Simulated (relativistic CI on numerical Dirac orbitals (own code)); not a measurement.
Electric-dipole lines of Mt⁹⁰⁺

Method of calculation: Dirac-Coulomb-Breit CI, orbitals from a KLI potential per configuration, a model potential for QED, unscaled Slater integrals (own radial code, finite nucleus).

Configuration list (outside the closed core [Ne]): 3s2 3p6 3d, 3s2 3p5 3d2, 3s 3p6 3d2, 3s2 3p6 4s, 3s2 3p6 4p, 3s2 3p6 4d, 3s2 3p5 3d 4s, 3s2 3p6 4f, 3s2 3p5 3d 4p, 3p6 3d3, 3p5 3d4, 3p5 3d3 4s. Double excitations out of closed p, d and f shells are left out; levels of such configurations are missing from the list, as are those of other unlisted configurations, and high levels can miss mixing partners. These lack a partner that the ground configuration has and come out too high: 3s2 3p5 3d 4p.

| λ vac (Å) | Lower | Upper | A (s⁻¹) | gf | Branching (%) |
| --- | --- | --- | --- | --- | --- |
| 1.8667 | 3s2 3p6 3d 2D_3/2 [1] | 3s2 3p6 4f 2F°_5/2 [111] | 1.15e+15 | 3.59e+00 | 93.8 |
| 1.9830 | 3s2 3p6 3d 2D_5/2 [6] | 3s2 3p6 4f 2F°_7/2 [112] | 1.15e+15 | 5.44e+00 | 100.0 |
| 2.2738 | 3s2 3p6 3d 2D_5/2 [6] | 3s2 3p5 3d 4s 2P°_3/2 [86] | 1.77e+14 | 5.50e-01 | 97.1 |
| 2.2907 | 3s2 3p6 3d 2D_5/2 [6] | 3s2 3p5 3d 4s 2D°_5/2 [85] | 1.89e+14 | 8.94e-01 | 99.6 |
| 2.2955 | 3s2 3p6 3d 2D_3/2 [1] | 3s2 3p5 3d 4s 2D°_3/2 [72] | 2.37e+14 | 7.48e-01 | 99.7 |
| 2.2967 | 3s2 3p6 3d 2D_3/2 [1] | 3s2 3p5 3d 4s 2F°_5/2 [71] | 1.38e+14 | 6.55e-01 | 99.5 |
| 2.2999 | 3s2 3p6 3d 2D_3/2 [1] | 3s2 3p5 3d 4s 2F°_5/2 [69] | 1.15e+14 | 5.45e-01 | 99.5 |
| 2.3021 | 3s2 3p6 3d 2D_5/2 [6] | 3s2 3p5 3d 4s 2F°_7/2 [81] | 1.94e+14 | 1.23e+00 | 99.6 |
| 2.4213 | 3s2 3p5 3d2 2G°_7/2 [5] | 3s2 3p5 3d 4p 2F_5/2 [78] | 9.38e+13 | 4.95e-01 | 76.1 |
| 4.1338 | 3s2 3p6 3d 2D_3/2 [1] | 3s2 3p5 3d2 2D°_3/2 [34] | 1.91e+14 | 1.96e+00 | 99.9 |
| 4.1403 | 3s2 3p6 3d 2D_5/2 [6] | 3s2 3p5 3d2 2P°_3/2 [45] | 1.26e+14 | 1.30e+00 | 99.9 |
| 4.1411 | 3s2 3p6 3d 2D_3/2 [1] | 3s2 3p5 3d2 2P°_1/2 [33] | 9.58e+13 | 4.93e-01 | 99.8 |
| 4.1554 | 3s2 3p6 3d 2D_5/2 [6] | 3s2 3p5 3d2 2F°_7/2 [44] | 1.18e+14 | 2.44e+00 | 99.9 |
| 4.1648 | 3s2 3p6 3d 2D_5/2 [6] | 3s2 3p5 3d2 2D°_5/2 [43] | 1.23e+14 | 1.91e+00 | 99.9 |
| 4.2444 | 3s2 3p5 3d2 2G°_7/2 [14] | 3s 3p6 3d2 2F_5/2 [50] | 7.11e+13 | 1.15e+00 | 33.6 |
| 4.2488 | 3s2 3p6 3d 2D_3/2 [1] | 3s2 3p5 3d2 4G°_5/2 [32] | 2.95e+13 | 4.79e-01 | 99.5 |
| 4.2489 | 3s2 3p5 3d2 2H°_11/2 [12] | 3s 3p6 3d2 2G_9/2 [49] | 1.29e+14 | 3.49e+00 | 60.6 |
| 4.2495 | 3s2 3p5 3d2 4D°_5/2 [8] | 3s 3p6 3d2 4F_5/2 [47] | 4.00e+13 | 6.50e-01 | 19.0 |
| 4.2564 | 3s2 3p5 3d2 4F°_5/2 [4] | 3s 3p6 3d2 4F_5/2 [36] | 5.65e+13 | 9.20e-01 | 26.5 |
| 4.2569 | 3s2 3p5 3d2 4D°_5/2 [17] | 3s 3p6 3d2 2P_3/2 [53] | 9.30e+13 | 1.01e+00 | 44.0 |
| 4.2572 | 3s2 3p5 3d2 2G°_7/2 [5] | 3s 3p6 3d2 4F_5/2 [36] | 1.42e+14 | 2.31e+00 | 66.6 |
| 4.2601 | 3s2 3p5 3d2 4G°_11/2 [23] | 3s 3p6 3d2 4F_9/2 [59] | 1.28e+14 | 3.48e+00 | 60.5 |
| 4.2608 | 3s2 3p5 3d2 2G°_7/2 [16] | 3s 3p6 3d2 2G_7/2 [51] | 4.16e+13 | 9.05e-01 | 19.8 |
| 4.2612 | 3s2 3p5 3d2 2F°_7/2 [26] | 3s 3p6 3d2 2D_5/2 [60] | 1.23e+14 | 2.02e+00 | 58.6 |
| 4.2634 | 3s2 3p5 3d2 4G°_9/2 [9] | 3s 3p6 3d2 4F_7/2 [46] | 1.26e+14 | 2.76e+00 | 59.7 |
| 4.2647 | 3s2 3p5 3d2 4D°_3/2 [2] | 3s 3p6 3d2 4F_3/2 [35] | 7.98e+13 | 8.70e-01 | 37.8 |
| 4.2667 | 3s2 3p5 3d2 4F°_7/2 [10] | 3s 3p6 3d2 4F_5/2 [47] | 8.47e+13 | 1.39e+00 | 40.2 |
| 4.2686 | 3s2 3p5 3d2 2P°_3/2 [7] | 3s 3p6 3d2 4P_1/2 [40] | 1.99e+14 | 1.09e+00 | 93.6 |
| 4.2703 | 3s2 3p5 3d2 2G°_9/2 [18] | 3s 3p6 3d2 2G_7/2 [51] | 5.50e+13 | 1.20e+00 | 26.2 |
| 4.2748 | 3s2 3p5 3d2 4F°_7/2 [10] | 3s 3p6 3d2 4F_7/2 [46] | 4.06e+13 | 8.89e-01 | 19.2 |
| 4.2781 | 3s2 3p5 3d2 4D°_1/2 [3] | 3s 3p6 3d2 4F_3/2 [35] | 5.21e+13 | 5.72e-01 | 24.7 |
| 4.2811 | 3s2 3p5 3d2 4F°_5/2 [4] | 3s 3p6 3d2 4F_3/2 [35] | 7.38e+13 | 8.11e-01 | 35.0 |
| 4.2870 | 3s2 3p5 3d2 4F°_9/2 [25] | 3s 3p6 3d2 4F_9/2 [59] | 6.19e+13 | 1.71e+00 | 29.3 |
| 4.2936 | 3s2 3p5 3d2 2G°_9/2 [18] | 3s 3p6 3d2 2G_9/2 [49] | 6.02e+13 | 1.66e+00 | 28.3 |
| 4.2947 | 3s2 3p5 3d2 2F°_7/2 [28] | 3s 3p6 3d2 2F_7/2 [61] | 6.67e+13 | 1.48e+00 | 31.8 |
| 4.3327 | 3s2 3p5 3d2 2F°_5/2 [21] | 3s 3p6 3d2 2G_7/2 [51] | 6.22e+13 | 1.40e+00 | 29.6 |
| 10.989 | 3s2 3p5 3d 4s 4D°_7/2 [84] | 3s2 3p5 3d 4p 4F_9/2 [123] | 2.19e+13 | 3.96e+00 | 45.2 |
| 11.003 | 3s2 3p5 3d 4s 2F°_7/2 [68] | 3s2 3p5 3d 4p 2G_9/2 [104] | 2.23e+13 | 4.04e+00 | 27.7 |
| 11.015 | 3s2 3p5 3d 4s 4F°_9/2 [80] | 3s2 3p5 3d 4p 4G_11/2 [114] | 2.22e+13 | 4.85e+00 | 48.4 |
| 12.658 | 3s2 3p6 3d 2D_3/2 [1] | 3s2 3p5 3d2 2P°_1/2 [22] | 8.62e+12 | 4.14e-01 | 100.0 |
| 12.702 | 3s2 3p6 3d 2D_5/2 [6] | 3s2 3p5 3d2 2P°_3/2 [31] | 7.51e+12 | 7.27e-01 | 100.0 |
| 12.737 | 3s2 3p6 3d 2D_5/2 [6] | 3s2 3p5 3d2 2D°_5/2 [30] | 9.64e+12 | 1.41e+00 | 99.7 |
| 12.777 | 3s2 3p6 3d 2D_3/2 [1] | 3s2 3p5 3d2 2F°_5/2 [21] | 8.09e+12 | 1.19e+00 | 99.7 |
| 12.874 | 3s2 3p6 3d 2D_3/2 [1] | 3s2 3p5 3d2 2D°_3/2 [20] | 7.40e+12 | 7.35e-01 | 99.9 |
| 13.192 | 3s2 3p6 3d 2D_5/2 [6] | 3s2 3p5 3d2 2F°_7/2 [28] | 2.69e+12 | 5.61e-01 | 100.0 |

Terms are leading LS components. Brackets give the number of a level in order of energy, since labels repeat. The list gives strong lines, with weight on those to low levels, without lines whose two gauges differ by over a factor of 2.5, among the lowest 200 of 570 levels, so that lines to higher ones, which can be the strongest, are missing. Levels whose partners in the same complex of configurations lie outside the list can be far off, and so can their lines. Rates are taken at the computed energies, electric ones in the length gauge.

At this charge energies of transitions that change n are usually good to better than 1 %, and those within a shell (Δn = 0) to a few per cent.

LS names give the leading component of a level, which can be under half, so a name can repeat, a term be missing and a line seem to break the LS rules.

Time and hardware: the run behind this needed 0.43 s (wall time) on one thread of Intel Xeon 6975P-C (Granite Rapids). The host was shared with other jobs, which can slow a run.
